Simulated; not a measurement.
Isomers of C2H7NSi, relaxed with PBE0-D4/def2-TZVP; electronic energies, one conformer each and not always the lowest. Functionals use def2-TZVPP; CBS adds triple-zeta CCSD(T) − MP2 to the MP2 limit of def2-TZVPP and def2-QZVPP.

Problem. Order them by energy at frozen-core CCSD(T)/CBS, lowest first. (An estimate is asked.)
A. `CC(=N)[SiH3]`
B. `CC1N[SiH2]1`
C. `C=CN[SiH3]`
D. `C1NC[SiH2]1`
E. `C1C[SiH2]N1`
F. `C[SiH]1CN1`
G. `CN(C)[SiH]`

Solution. E (0.0 kcal/mol), C (2.2 kcal/mol), F (10.4 kcal/mol), A (14.2 kcal/mol), G (17.3 kcal/mol), B (19.2 kcal/mol), D (24.6 kcal/mol).

Problem. How do B2PLYP, B3LYP, B3LYP-D4, r2SCAN-D4 place them (kcal/mol, against `C1C[SiH2]N1`)? (Best estimate.)

Solution. Computed: 
| isomer | B2PLYP | B3LYP | B3LYP-D4 | r2SCAN-D4 |
| --- | --- | --- | --- | --- |
| `CC(=N)[SiH3]` | 12.5 | 10.9 | 11.3 | 13.8 |
| `C=CN[SiH3]` | -0.4 | -2.3 | -1.6 | 1.3 |
| `C[SiH]1CN1` | 9.7 | 9.1 | 9.7 | 8.0 |
| `CN(C)[SiH]` | 15.9 | 14.5 | 14.0 | 18.9 |
| `C1NC[SiH2]1` | 24.5 | 23.8 | 23.9 | 24.1 |
| `CC1N[SiH2]1` | 18.6 | 18.1 | 18.4 | 17.4 |

B3LYP here is the variant with VWN-RPA as its local correlation; programs differ in this.

Wall times of runs on species here: CCSD(T)/def2-TZVPP single point (7 runs), 3.6 s to 8 min each. They ran on 2 to 4 threads of various AMD EPYC and Arm Neoverse processors, plus one NVIDIA H100 GPU for one of the runs. Shared hosts and GPUs; development build.
